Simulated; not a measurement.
Species: C32 fullerene with 15 fused pentagon pairs (ring spiral 1 2 3 5 7 9 10 12 14 16 17 18) `c12c3c4c5c1c1c6c2c2c3c3c7c8c9c%10c%11c%12c%13c%10c%10c9c3c4c%10c5c%13c1c%12c6c(c%118)c27`, charge 0, multiplicity 1, gas phase. Level: B3LYP-D3(BJ)/def2-SVP // GFN2-xTB. B3LYP has the VWN-RPA correlation part, as in Gaussian. The geometry has D3 symmetry (within 0.05 Å) and had no frequency check at the DFT level, so a distortion to lower symmetry isn't ruled out. 1 Ha = 27.2114 eV.

```tsv
state (all at the geometry of the parent)	total energy (Ha)
parent, N electrons	-1218.11241
N − 1 electrons	-1217.81915
N + 1 electrons	-1218.20719
```

Q: Work out the vertical ionisation energy, the vertical electron affinity, and from them the chemical potential μ = −(IE + EA)/2, the hardness η = IE − EA and the electrophilicity μ²/(2η).

A: IE = E(N − 1) − E(N) = 0.29326 Ha = 7.98 eV. EA = E(N) − E(N + 1) = 0.09478 Ha = 2.58 eV. Both are measured against an electron at rest far away. Fundamental gap IE − EA = 5.40 eV. The basis has no diffuse functions, which puts the anion too high, so the affinity is too small and the gap too large. μ = −(7.98 + 2.58)/2 = -5.28 eV. η = 5.40 eV. μ²/(2η) = 2.58 eV.
